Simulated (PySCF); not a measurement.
C2H4BNO2, SMILES OB(N=C=O)C. Atoms are numbered in the order given.

```xyz
10

B     -0.1038    -0.9557     0.0000
C      1.2068    -1.8280     0.0000
H      1.8223    -1.5799    -0.8802
H      1.8223    -1.5799     0.8802
H      1.0296    -2.9142     0.0000
N     -0.0044     0.4729     0.0000
C      0.0329     1.6653     0.0000
O      0.0852     2.8334     0.0000
O     -1.3601    -1.4652     0.0000
H     -1.3642    -2.4270     0.0000
```

The structure is a stationary point at PBE0-D3(BJ)/def2-SVP. This is a generated structure with no PubChem entry under its InChIKey; it may be hypothetical. The values are those of a single conformer.

These are PySCF with PBE0/def2-TZVP values and carry that method's errors.

ESP charges are fitted to the potential on shells at 1.4 to 2.0 van der Waals radii. Atomic charges (e):

```tsv
atom	Löwdin	meta-Löwdin	IAO	ESP fit
B1	-0.81	0.39	0.48	0.79
C2	-0.26	-0.49	-0.62	___
H3	0.16	0.14	0.17	___
H4	0.16	0.14	0.17	___
H5	0.14	0.12	0.14	___
N6	0.31	-0.30	-0.37	___
C7	-0.30	0.50	0.55	___
O8	0.18	-0.37	-0.38	-0.38
O9	0.22	-0.49	-0.53	-0.67
H10	0.21	0.36	0.38	0.43
```

**Question.** Complete the blanks. (Estimate from the structure and the level; the computed values follow.)

**Answer.** 
- C2, ESP fit: -0.89
- H3, ESP fit: 0.22
- H4, ESP fit: 0.22
- H5, ESP fit: 0.19
- N6, ESP fit: -0.51
- C7, ESP fit: 0.61

**Question.** Give the Mayer and Wiberg (Löwdin basis) orders of the bonds. (The exact figures need the calculation; the answer reports its results.)

**Answer.** 
| bond | Mayer | Wiberg |
|---|---|---|
| B1–C2 | 1.07 | 1.31 |
| C2–H3 | 0.94 | 0.85 |
| C2–H4 | 0.94 | 0.85 |
| C2–H5 | 0.96 | 0.87 |
| B1–N6 | 1.12 | 1.42 |
| N6–C7 | 2.15 | 2.38 |
| C7–O8 | 2.10 | 2.83 |
| B1–O9 | 1.41 | 2.01 |
| O9–H10 | 0.87 | 0.94 |
